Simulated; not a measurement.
Born–Oppenheimer molecular dynamics of H₆SSn (8 atoms, charge 0, multiplicity 1). It starts at the highest image of a converged band. Of that band: A vibrational analysis at the climbing image gives 2 clearly imaginary modes (1172i, 87i cm⁻¹): a point of higher order, so a lower path passes nearby.

These are results of RKS PBE-D4/def2-SVP, not measurements.

```
ensemble                      : NVE (velocity Verlet)
time step                     : 0.5 fs
steps asked                   : 200
starting velocities drawn for : 300 K
seed                          : 7226
```

First frame:

```xyz
8
Properties=species:S:1:pos:R:3
Sn -0.194 0.069 -0.204
H -0.247 -0.320 1.831
H 1.528 0.084 0.094
H -0.540 1.547 -1.035
H -0.616 -1.397 -1.004
S -2.729 0.294 1.058
H -2.967 -1.031 0.843
H -1.220 -0.119 1.806
```

**Question.** How far do the bonds stretch over the last three quarters of this one trajectory? (Pairs bonded in most of those frames.)

**Answer.** 
```
  bond  mean (Å)  spread (Å)  shortest  longest
Sn1–H3     1.735       0.034      1.67     1.80
Sn1–H4     1.731       0.010      1.71     1.75
Sn1–H5     1.738       0.024      1.70     1.78
Sn1–S6     2.439       0.153      2.23     2.72
 H2–H8     0.770       0.014      0.75     0.79
 S6–H7     1.368       0.037      1.31     1.42
```

Mean temperature of the second half: 2009 K. The conserved energy stayed within 0.098 meV per atom of its start (net change 0.049 meV per atom), so the integration is sound. The kinetic energy rose, since the run started high on the potential surface and went downhill. It ends in pieces (H2 + H4SSn), so much of that is their flight and rotation, not heat. A run of 0.1 ps of so small a system gives no equilibrium averages. The orbitals stay closed-shell, which can raise the energy where a bond breaks towards radicals; this wasn't checked here.

The run took 4.7 min on 1 thread of Arm Neoverse V2, with other jobs on the host, peak memory 0.12 GiB.
